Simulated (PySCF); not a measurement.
These are PBE-D3(BJ)/def2-TZVP // TPSS-D3(BJ)/def2-SVP (PySCF) values and carry that method's errors. Gas-phase values, no solvent. One relaxed conformer stands for a flexible species; it need not be the lowest. 

Reference species: [Pt(CO)3(H2O)] (neutral, multiplicity 1).

```yaml
HOMO: -6.56 eV
LUMO: -3.60 eV
HOMO–LUMO gap: 2.96 eV
```

After one change: the HOMO goes up by 0.52 eV; the LUMO rises by 1.80 eV; the HOMO–LUMO gap rises by 1.28 eV.

Q: Which change was made? The new species is one of these.
A) [Pt(CO)3(S(CH3)2)]
B) [Pt(CO)4]
C) [Pt(CO)3(C2H4)]
D) [Pt(CO)3(CNH)]

A: D, [Pt(CO)3(CNH)]
